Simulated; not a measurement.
An input meant for Mg(CCH)2 (C₄H₂Mg) (charge 0, singlet).

```yaml
crystal:
  periodic: [false, false, false]
  atoms:
    - {symbol: Mg, position_ang: [0.002966, 0.006064, 0.000020]}
    - {symbol: C, position_ang: [0.002335, -0.006180, 2.026158]}
    - {symbol: C, position_ang: [-0.001811, -0.016283, 3.262521]}
    - {symbol: H, position_ang: [-0.005572, -0.024154, 4.346078]}
    - {symbol: C, position_ang: [0.000255, 0.012358, -2.026125]}
    - {symbol: C, position_ang: [0.001587, 0.013588, -3.262535]}
    - {symbol: H, position_ang: [0.000250, 0.014608, -4.346127]}
basis:
  gaussian: {orbitals: 6-31G, final_grid: {core_spheres: 1, valence_spheres: 1, degree: 1}}
hamiltonian: {xc: {name: PBE}}
accuracy: high
scf: {omitted_lower_state_checks: [starts]}
output: {forces: true}
```

```sh
$ dft run in.yaml --threads 4 --pin off --events-out ev --progress --plain --max-ram 3916MiB
```

It prints (some lines left out):

```
Functional definition: PBE
1211 factors; integrals over basis functions are off by at most 1.4e-8 eV
mean field evaluation 1: about -9601.3380 eV, gradient 5.5e1 eV
mean field evaluation 2: about -9582.6403 eV, gradient 8.9e1 eV
mean field evaluation 4: about -9609.6586 eV, gradient 2.4e1 eV
mean field evaluation 8: about -9591.5016 eV, gradient 6.7e1 eV
mean field evaluation 16: about -9607.8584 eV, gradient 4.2e-2 eV
mean field evaluation 32: about -9607.8585 eV, gradient 1.6e-7 eV
mean field -9607.85845462 eV, -353.0822857670 hartree, gradient 2.4e-8 eV, S^2 0.000000; 0 other end points of the search recorded, 0 dependent functions left out
reference -9607.85845496 eV, -353.0822857795 hartree; 19, 19 occupied and 34, 34 virtual orbitals, 1211 factors
Total energy: -9607.85845496 eV, -353.0822857795 hartree
Atom 0 at     0.002966     0.006064     0.000020 Å, force     0.053190     0.133475     0.002181 eV/Å
Atom 1 at     0.002335    -0.006180     2.026158 Å, force    -0.047599    -0.160563    24.381330 eV/Å
Atom 2 at    -0.001811    -0.016283     3.262521 Å, force     0.009107    -0.051390     6.973364 eV/Å
Atom 3 at    -0.005572    -0.024154     4.346078 Å, force     0.004246     0.010816    -2.029374 eV/Å
Atom 4 at     0.000255     0.012358    -2.026125 Å, force     0.024286     0.064081   -24.381412 eV/Å
Atom 5 at     0.001587     0.013588    -3.262535 Å, force    -0.047591     0.008986    -6.975376 eV/Å
Atom 6 at     0.000250     0.014608    -4.346127 Å, force     0.004360    -0.005406     2.029286 eV/Å
Dipole moment:     0.001735     0.004237    -0.000023 e Å
Checks for a lower state left out: starts
```

In this input the integration grid is far too coarse. The run converged. The result belongs to that input, not to the species as meant.

Timing: the calculation behind this (7 atoms in its input) took 0.85 s (wall time) on 4 threads of AMD EPYC 7R43. The host was shared with other jobs. The program was a development build.
